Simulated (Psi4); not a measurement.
The aim was a calculation of C$_{3}$H$_{6}$O, charge -1, doublet, geometry from GFN2-xTB (a state made from the parent by changing its charge; the spin is typed, not shown lowest) (a gas-phase anion, which may not be bound at this level) with HF/6-31G* in Psi4.

Here is a job for Psi4.
```
memory 2 GB

molecule {
-1 2
C 
C  1 1.522012
C  2 1.522012 1 112.356892
O  2 1.313489 3 120.138653 1 150.060945
H  1 1.111970 2 113.658856 4 -89.186373
H  1 1.100041 5 106.300632 2 122.400595
H  1 1.090621 6 108.441843 5 -115.088850
H  3 1.090621 2 109.919165 4 -31.077380
H  3 1.111970 8 107.294794 2 -124.046628
H  3 1.100041 8 108.441843 9 -114.438252
}

set {
  basis 6-31g*
  reference uhf
  docc [17, 1]
}

energy('scf')
print_variables()
```

The log (banner, timings and long lists left out):

```
   => Loading Basis Set <=

    Name: 6-31G*
    Role: ORBITAL
    Keyword: BASIS

Traceback (most recent call last):
  File "psi4", line 375, in <module>
  File "<string>", line 32, in <module>
  File "site-packages/psi4/driver/driver.py", line 533, in energy
  File "site-packages/psi4/driver/procrouting/proc.py", line 2760, in run_scf
  File "site-packages/psi4/driver/procrouting/proc.py", line 1939, in scf_helper
  File "site-packages/psi4/driver/procrouting/proc.py", line 1442, in scf_wavefunction_factory

RuntimeError:
Fatal Error: Input DOCC array has the wrong dimensions
The most recent 5 function calls were:

psi::PsiException::PsiException(std::__cxx11::basic_string<char, std::char_traits<char>, std::allocator<char> >, char const*, int)

Printing out the relevant lines from the Psithon --> Python processed input file:
    """)
    core.IO.set_default_namespace("")
    core.set_global_option("BASIS", "6-31g*")
    core.set_global_option("REFERENCE", "uhf")
    core.set_global_option("DOCC", [17, 1])
--> energy('scf')
    print_variables()

!----------------------------------------------------------------------------------!
!                                                                                  !
! Fatal Error: Input DOCC array has the wrong dimensions                           !
! The most recent 5 function calls were:                                           !
! psi::PsiException::PsiException(std::__cxx11::basic_string<char,                 !
!     std::char_traits<char>, std::allocator<char> >, char const*, int)            !
!                                                                                  !
!----------------------------------------------------------------------------------!
```

### Question
Diagnose this run.

### Answer
docc doesn't fit the electrons and irreps. The program stops before any SCF cycle: `Fatal Error: Input DOCC array has the wrong dimensions`. Mend: drop docc.
```diff
   reference uhf
-  docc [17, 1]
 }
```
The mended run converges to -191.86738 Eh.
